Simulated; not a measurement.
`BN(C)[SiH3]` → `CB[SiH2]N`  (isomerisation)

Isolated molecules relaxed with PBE0-D4/def2-TZVP; ΔE leaves out vibrations. CBS: MP2 limit from def2 TZ/QZ plus the TZ coupled-cluster correction, frozen cores. DFT in def2-TZVPP. B3LYP here is the variant with VWN-RPA as its local correlation; programs differ in this. Each species was taken in one conformer, which may not be the lowest.

Q: Is it downhill or uphill in electronic energy at CCSD(T)/CBS, and by how much? (Best estimate.)

A: the program gave: Uphill: ΔE = +19.9 kcal/mol.

Q: What do these levels give: B97M-V, B3LYP-D4, r2SCANh-D4, r2SCAN0-D4, BHLYP-D4, BLYP, r2SCAN, B3LYP, BHLYP, HF/def2-SVP, CCSD/def2-TZVPP, MP2/CBS(def2)? (Best estimate.)

A: Computed: B97M-V 16.4, B3LYP-D4 20.5, r2SCANh-D4 18.3, r2SCAN0-D4 18.5, BHLYP-D4 20.9, BLYP 19.2, r2SCAN 18.1, B3LYP 19.5, BHLYP 20.2, HF/def2-SVP 23.7, CCSD/def2-TZVPP 20.5, MP2/CBS(def2) 21.0 kcal/mol.

Largest T1 diagnostic among the species: 0.012.

The D4 term adds +1.1 kcal/mol with B3LYP and +0.5 kcal/mol with PBE0; it sums over pairs of atoms, weighted by their polarisabilities, and B3LYP, whose exchange is more repulsive, gets the larger term. Leaving LDA and LC-ωPBE aside and taking each functional with its dispersion term where it has one, the values, not all of them listed here, spread over 4.7 kcal/mol, from B97M-V to CAM-B3LYP-D4. LDA lies +3.0 kcal/mol from PBE without D4. From BLYP to BHLYP (50 % exact exchange), in def2-TZVPP and without D4, ΔE moves by +1.0 kcal/mol.

Wall-clock times of runs on species here (12 atoms): LC-wPBE/def2-TZVPP single point, 3.8 s; CCSD(T)/def2-SVP single point (2 runs), 5.5 to 6 s each; r2SCAN0-D4/def2-TZVPP single point (2 runs), 7.5 to 8.5 s each; CCSD(T)/def2-TZVPP single point (2 runs), 9.4 to 11 min each. They ran on 2 threads of Arm Neoverse V2 (where recorded). Some hosts were shared, and the program was a development build.
